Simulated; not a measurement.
The gradient vanishes at this geometry of SeCl2 (point group C2v).

```xyz
3

Se     0.0085     0.0146     1.5764
Cl     0.8341     0.9987    -0.8022
Cl    -0.8426    -1.0133    -0.7743
```
Charge 0, spin multiplicity 5.

Task: A frequency calculation with r2SCAN/def2-TZVP, unrestricted as run follows. What does it show?

Result: Minimum. Vibrational wavenumbers (cm⁻¹): 160, 184, 261. At this level the state lies 305.6 kJ/mol above the end found at multiplicity 1. At this point <S²> = 6.01.
